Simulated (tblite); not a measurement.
Parent: `[CH:1]#[C:2][Si@:3]1([F:4])[CH:5]=[CH:6][SiH2:7]1`, C4H5FSi2.

The geometries are computed with GFN2-xTB (gas phase). One conformer each, not checked by frequencies here.

| coordinate of the parent | value |
| --- | --- |
| C1≡C2 | 1.202 Å |
| C2–Si3 | 1.850 Å |
| Si3–F4 | 1.630 Å |
| Si3–C5 | 1.905 Å |
| C5=C6 | 1.341 Å |
| C6–Si7 | 1.905 Å |
| Si3–Si7 | 2.329 Å |
| C1–C2–Si3 | 177.4° |
| C2–Si3–F4 | 103.2° |
| C2–Si3–C5 | 115.1° |
| C2–Si3–Si7 | 128.8° |
| F4–Si3–C5 | 112.5° |
| F4–Si3–Si7 | 119.0° |
| C5–Si3–Si7 | 75.4° |
| Si3–C5–C6 | 104.2° |
| C5–C6–Si7 | 105.9° |
| Si3–Si7–C6 | 74.5° |

Question: How does the shared frame change in `[CH:1]#[C:2][C:3]1=[CH:4][Si@@:5]([F:6])([C:7]#[CH:8])[SiH2:9]1`, C6H5FSi2? Atoms pair as C1 = C8, C2 = C7, Si3 = Si5, F4 = F6, C5 = C4, C6 = C3, Si7 = Si9 (parent first).

Answer: 
```csv
parent,relative,value in the relative,change
C1≡C2,C8≡C7,1.202 Å,0.000
C2–Si3,C7–Si5,1.849 Å,-0.001
Si3–F4,Si5–F6,1.628 Å,-0.002
Si3–C5,Si5–C4,1.896 Å,-0.009
C5=C6,C4=C3,1.353 Å,+0.012
C6–Si7,C3–Si9,1.924 Å,+0.019
Si3–Si7,Si5–Si9,2.328 Å,-0.001
C1–C2–Si3,C8–C7–Si5,177.8°,+0.4
C2–Si3–F4,C7–Si5–F6,103.5°,+0.3
C2–Si3–C5,C7–Si5–C4,115.1°,0.0
C2–Si3–Si7,C7–Si5–Si9,127.4°,-1.4
F4–Si3–C5,F6–Si5–C4,113.1°,+0.6
F4–Si3–Si7,F6–Si5–Si9,119.1°,+0.1
C5–Si3–Si7,C4–Si5–Si9,76.3°,+0.9
Si3–C5–C6,Si5–C4–C3,104.1°,-0.1
C5–C6–Si7,C4–C3–Si9,105.4°,-0.5
Si3–Si7–C6,Si5–Si9–C3,74.2°,-0.3
```

Of the parent's bonds, C6–Si7 changes most (+0.019 Å). Bonds of the relative outside the shared frame: C1≡C2 1.204, C2–C3 1.396 Å. Point group C1 → C1.

Timing: of two timed runs behind this (GFN2-xTB geometry optimisation; inputs of 12 to 14 atoms), the shorter took 0.39 s of wall time and the longer 0.93 s, on one thread of Arm Neoverse N1 or Arm Neoverse V1. The hosts were shared with other jobs, which can slow a run.
